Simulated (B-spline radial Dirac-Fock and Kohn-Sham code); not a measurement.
The K-LL Auger spectrum of Bk³⁺

System: the Bk³⁺ ion in the configuration 1s2 2s2 2p6 3s2 3p6 3d10 4s2 4p6 4d10 4f14 5s2 5p6 5d10 5f7 6s2 6p6 7s1 (not the ground configuration).

Input file task.json (cfg lists n, l and occupation; rrms is the nuclear radius in fm):

```json
{"items": [{
  "Z": 97,
  "q": 3,
  "cfg": [[1, 0, 2], [2, 0, 2], [2, 1, 6], [3, 0, 2], [3, 1, 6], [3, 2, 10], [4, 0, 2], [4, 1, 6], [4, 2, 10], [4, 3, 14], [5, 0, 2], [5, 1, 6], [5, 2, 10], [5, 3, 7], [6, 0, 2], [6, 1, 6], [7, 0, 1]],
  "A": 247,
  "rrms": 5.8153,
  "do": ["binding", "quiet", "double"]
}]}
```

Launch: `python xray_run.py task.json out`

The computed values come from an atomic code on a B-spline grid: Dirac-Fock ΔSCF + Breit + QED. The two-hole levels come from diagonalising the Coulomb interaction among the jj configurations; intensities are independent-particle Coulomb rates. Kinetic energies are from the vacuum level. The model has no electron correlation. Open outer shells are spectators and are not coupled to the holes. The rates lack the Breit term, which in heavy atoms raises K-L1L1 and K-L1L2. Labels follow the leading weight; the literature often keeps the label of the LS limit.

```
kinetic energy (eV)  J  leading jj holes (weight)  leading LS term (weight)  intensity (%)
            80611.2  0                L1L1 (1.00)                ¹S0 (1.00)           17.1
            81506.9  1                L1L2 (1.00)                ³P1 (0.65)           25.0
            81564.9  0                L1L2 (1.00)                ³P0 (1.00)            4.8
            82291.1  0                L2L2 (1.00)                ³P0 (0.66)            2.3
            86432.5  1                L1L3 (1.00)                ¹P1 (0.65)           10.1
            86550.4  2                L1L3 (1.00)                ³P2 (1.00)            3.2
            87320.6  2                L2L3 (1.00)                ¹D2 (0.67)           28.9
            87354.4  1                L2L3 (1.00)                ³P1 (1.00)            0.2
            92242.9  0                L3L3 (1.00)                ¹S0 (0.66)            0.7
            92313.0  2                L3L3 (1.00)                ³P2 (0.67)            7.7
```

The strongest line, by its leading LS label ¹D2, lies at 87320.6 eV. The mean weight of the leading component is 1.00 in jj and 0.80 in LS coupling, so jj labels describe these levels better.
